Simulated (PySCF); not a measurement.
```xyz
5

B     -0.6758    -0.5334    -0.1457
C      0.4013     0.3202     0.0885
F      1.7120     0.0299    -0.0048
H     -1.6464    -1.1694    -0.3189
H      0.2088     1.3528     0.3809
```

Charge 0, multiplicity 1.

**Question.** Give the Mulliken and meta-Löwdin atomic charges from PBE0-D3(BJ)/def2-TZVP (PySCF).

**Answer.** 
```tsv
atom	Mulliken (e)	meta-Löwdin (e)
B1	-0.12	0.06
C2	0.08	-0.02
F3	-0.19	-0.26
H4	0.10	0.07
H5	0.13	0.15
```
